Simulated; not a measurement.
Values are calculated unless marked as measured or tabulated.
Nd4+, configuration [Xe] 4f2. Level of theory: scalar-relativistic Kohn-Sham, Wu-Cohen GGA, spin-polarised, spherical densities, point nucleus; open shells are filled with parallel spins first (spin-orbit coupling, left out, can overturn this in heavy ions) (a radial shooting solver on a logarithmic mesh with Libxc functionals).

Local quantities along the radius. ELF = 1/(1 + alpha^2) is the electron localisation function; alpha = (tau - tau_W)/tau_unif compares the Pauli kinetic energy density with that of the uniform gas (summed over spins). tau is taken from the large components.

```
   r/bohr * ELF (the largest magnitude, 0.999, reaches the edge; | marks zero)
 0.001452 |                                                      *
 0.001921 |                                                      *
 0.002521 |                                                      *
 0.003336 |                                                      *
 0.004378 |                                                      *
 0.005793 |                                                      *
 0.007604 |                                                      *
  0.01006 |                                                     *
  0.01321 |                                                    *
  0.01747 |                                                *
  0.02293 |                                  *
  0.03035 |                   *
  0.04015 |                   *
   0.0527 |                               *
  0.06973 |                                        *
  0.09153 |                                   *
   0.1211 |                   *
    0.159 |                       *
   0.2103 |                                       *
   0.2761 |                                    *
   0.3653 |           *
   0.4794 |                          *
   0.6344 |                                        *
   0.8327 |                          *
    1.102 |               *
    1.458 |                                    *
    1.913 |                                         *
    2.532 |                       *
    3.323 | *
    4.397 *
```

On this mesh the ELF has minima near r = 0.035, 0.14, 0.37, 1.1 bohr, which separate the shells, and maxima near 0.070 (0.74), 0.24 (0.75), 0.63 (0.75), 1.7 (0.77).

Self-consistent cycle (total energy in hartree, residual of the potential): 1: -9610.730013, 1e+01; 2: -9617.876202, 7e+00; 3: -9620.194028, 5e-01; 4: -9620.190341, 4e-01; 5: -9620.205826, 6e-02; 6: -9620.208305, 6e-03; 7: -9620.208325, 8e-04; 8: -9620.208330, 2e-04; 9: -9620.208330, 1e-05; 10: -9620.208330, 8e-06; 11: -9620.208330, 2e-06; 12: -9620.208330, 4e-07; 13: -9620.208330, 8e-09.

Timing: the run behind this took 0.24 s on one thread of Arm Neoverse V2. The host was shared with other jobs, which can slow a run.
